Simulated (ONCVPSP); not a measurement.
Pseudopotential generation for mercury: ONCV, BLYP, scalar-relativistic.

```json
{
 "Element": "mercury",
 "Generator": "ONCVPSP 4.0.1",
 "Type": "optimised norm-conserving Vanderbilt (ONCV)",
 "Functional": "BLYP",
 "Relativity": "scalar-relativistic",
 "Frozen core": "[Kr] 4d10 4f14",
 "Valence charge": "20",
 "Reference configuration": "5s2 5p6 5d10 6s1.75 6p0.25",
 "Partial waves": "5s+6s: rc 1.60 bohr, ncon 4, nbas 7, qcut 8.4 1/bohr, 2 projectors; 5p+6p: rc 1.40 bohr, ncon 4, nbas 8, qcut 7.7 1/bohr, 2 projectors; 5d: rc 2.30 bohr, ncon 4, nbas 9, qcut 6.7 1/bohr, 3 projectors, debl 3.3 Ha",
 "Local potential": "polynomial inside 1.40 bohr (lpopt 5, dvloc0 2 Ha)",
 "Core correction": "Teter function, fcfact 1.75, rcfact 1.15"
}
```

Calculated quality:

| Item | Value |
| --- | --- |
| Cutoffs needed | 25 Ha and 59 Ha (the cutoffs (Ha) at which the residual kinetic energy of the hardest occupied pseudo-wave falls to 1 and 0.1 mHa per electron) |
| Ghost test | no bound ghost flagged; no localised positive-energy state flagged |
| Configuration tests | 2 of 4 tests not solved or not reliable |
| rms error of d²Exc/dni dnj | 6.10 mHa without and 3.08 mHa with the model core |

Generation and tests took about 4.7 s on one core of a shared server CPU.
